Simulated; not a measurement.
Results of a calculation; reference values are marked as such.
Pa73+, configuration [Ar]. Level of theory: scalar-relativistic Kohn-Sham, r2SCAN, spin-polarised, spherical densities, finite nucleus; meta-GGA in the generalised Kohn-Sham scheme; Fermi nuclear charge, rms radius 5.6995 fm (a radial shooting solver on a logarithmic mesh with Libxc functionals).

Normalised radial functions P(r) = r R(r), r in bohr:

| r | 2p | 3p |
|---|---|---|
| 0.0009424 | 0.0348 | 0.0199 |
| 0.001046 | 0.0411 | 0.0235 |
| 0.00117 | 0.0492 | 0.0281 |
| 0.001298 | 0.0581 | 0.0332 |
| 0.00144 | 0.0686 | 0.0392 |
| 0.001611 | 0.0821 | 0.0469 |
| 0.001787 | 0.0969 | 0.0553 |
| 0.001999 | 0.1158 | 0.0661 |
| 0.002218 | 0.1366 | 0.0779 |
| 0.002461 | 0.1610 | 0.0919 |
| 0.002753 | 0.1921 | 0.1096 |
| 0.003055 | 0.2262 | 0.1289 |
| 0.003389 | 0.2661 | 0.1516 |
| 0.003791 | 0.3166 | 0.1802 |
| 0.004207 | 0.3716 | 0.2113 |
| 0.004705 | 0.4408 | 0.2504 |
| 0.005221 | 0.5158 | 0.2927 |
| 0.005793 | 0.6023 | 0.3413 |
| 0.006479 | 0.7100 | 0.4015 |
| 0.00719 | 0.8251 | 0.4656 |
| 0.008042 | 0.9669 | 0.5441 |
| 0.008923 | 1.1164 | 0.6263 |
| 0.009901 | 1.2842 | 0.7178 |
| 0.01107 | 1.4862 | 0.8267 |
| 0.01229 | 1.6937 | 0.9368 |
| 0.01363 | 1.9198 | 1.0546 |
| 0.01525 | 2.1823 | 1.1879 |
| 0.01692 | 2.4409 | 1.3146 |
| 0.01893 | 2.7305 | 1.4496 |
| 0.021 | 3.0032 | 1.5676 |
| 0.0233 | 3.2718 | 1.6716 |
| 0.02607 | 3.5455 | 1.7581 |
| 0.02892 | 3.7734 | 1.8042 |
| 0.03209 | 3.9631 | 1.8060 |
| 0.0359 | 4.1097 | 1.7451 |
| 0.03983 | 4.1790 | 1.6184 |
| 0.04455 | 4.1688 | 1.3954 |
| 0.04943 | 4.0725 | 1.1017 |
| 0.05485 | 3.8896 | 0.7237 |
| 0.06135 | 3.5993 | 0.2301 |
| 0.06808 | 3.2537 | -0.2927 |
| 0.07614 | 2.8190 | -0.8969 |
| 0.08449 | 2.3809 | -1.4603 |
| 0.09375 | 1.9356 | -1.9843 |
| 0.1049 | 1.4776 | -2.4558 |
| 0.1164 | 1.0961 | -2.7652 |
| 0.1291 | 0.7721 | -2.9203 |
| 0.1444 | 0.4962 | -2.8998 |
| 0.1602 | 0.3078 | -2.7143 |
| 0.1792 | 0.1699 | -2.3681 |
| 0.1989 | 0.0901 | -1.9583 |
| 0.2207 | 0.0437 | -1.5177 |
| 0.2468 | 0.0180 | -1.0668 |
| 0.2739 | 0.0070 | -0.7106 |
| 0.3039 | 0.0024 | -0.4356 |
| 0.3399 | 0.0007 | -0.2323 |
| 0.3771 | 0.0002 | -0.1167 |
| 0.4218 | 0.0000 | -0.0491 |
| 0.4681 | 0.0000 | -0.0194 |

2p: eigenvalue -23708 eV, 0 radial nodes, <r> = 0.0536 bohr, 90 % of the charge inside 0.0874 bohr. 3p: eigenvalue -9667.1 eV, 1 radial node at r = 0.0643 bohr, <r> = 0.143 bohr, 90 % of the charge inside 0.213 bohr.

The calculation behind this took 0.11 s (wall time) on one thread (processor not recorded).
